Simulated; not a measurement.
Reactions of C2H5BCl2 (`CC(Cl)BCl`).

Isolated molecules relaxed with PBE0-D4/def2-TZVP; ΔE leaves out vibrations. CBS: MP2 limit from def2 TZ/QZ plus the TZ coupled-cluster correction, frozen cores. This one scheme is used for every species. DFT in def2-TZVPP. For Ga outer-core shells are correlated without core-valence functions, which leaves a few kJ/mol of doubt a bond. Scalar relativity is left out up to krypton. Each species was taken in one conformer, which may not be the lowest. Close contacts that the SMILES don't draw, and that count in the energies: B···Cl 2.43 Å in `CC(Cl)BCl`; B···O 1.69 Å in `OCBBCl`.

| reaction | PBE-D4 (kJ/mol) | B2PLYP (kJ/mol) | HF/CBS(def2) (kJ/mol) | CCSD/CBS(def2) (kJ/mol) |
| --- | --- | --- | --- | --- |
| `CC(Cl)BCl` → `CCB(Cl)Cl` | -145 | -147 | -149 | -149 |
| `CC(Cl)BCl` + `CC(=N)N` → `N=C(N)BCl` + `CC(C)Cl` | 5 | 3 | 6 | 2 |
| `CC(Cl)BCl` + `[BH2][GaH][OH]` → `[BH2][GaH][O]C` + `ClBCCl` | 66 | 62 | 50 | 66 |
| `CC(Cl)BCl` + `N[SiH](N)[SiH3]` → `CC(Cl)BN` + `N[SiH]([SiH3])Cl` | -98 | -99 | -103 | -99 |
| `CC(Cl)BCl` + CH₄ → `CC(C)BCl` + HCl | 4 | -1 | -8 | -10 |
| `CC(Cl)BCl` + H₂ → `ClBCCl` + CH₄ | -54 | -64 | -81 | -61 |
| `CC(Cl)BCl` + `OBCO` → `OCBBCl` + `CC(O)Cl` | 211 | 231 | 252 | 234 |
| `CC(Cl)BCl` + HCl → `ClBCl` + `CCCl` | -83 | -90 | -99 | -85 |
| `CC(Cl)BCl` + ethylene → `C=CBCl` + `CCCl` | -24 | -30 | -41 | -27 |
| `CC(Cl)BCl` + H₂O → `CC(O)Cl` + `BCl` | 68 | 62 | 45 | 71 |

Problem. Give the CCSD(T)/CBS values in the same order. (Best estimate.)

Solution. The calculation gave: -147, 1, 69, -97, -7, -56, 230, -83, -25, 73 kJ/mol.

Largest T1 diagnostic: 0.015, for `[BH2][GaH][OH]`.

Wall-clock times of runs on species here (2 to 13 atoms): PBE-D4/def2-TZVPP single point (24 runs), 0.1 to 4.7 s each; PBE0-D4/def2-TZVPP single point (24 runs), 0.05 to 5.5 s each; PBE0-D4/def2-TZVP relaxation (24 runs), 0.15 to 60 s each; CCSD(T)/def2-TZVPP single point (24 runs), 0.1 s to 6.8 min each; PBE0-D4/def2-TZVP vibrational analysis (23 runs), 0.15 s to 3.4 min each. They ran on 2 to 4 threads of various AMD EPYC and Arm Neoverse processors (where recorded). Some hosts were shared with other jobs. The program was a development build.
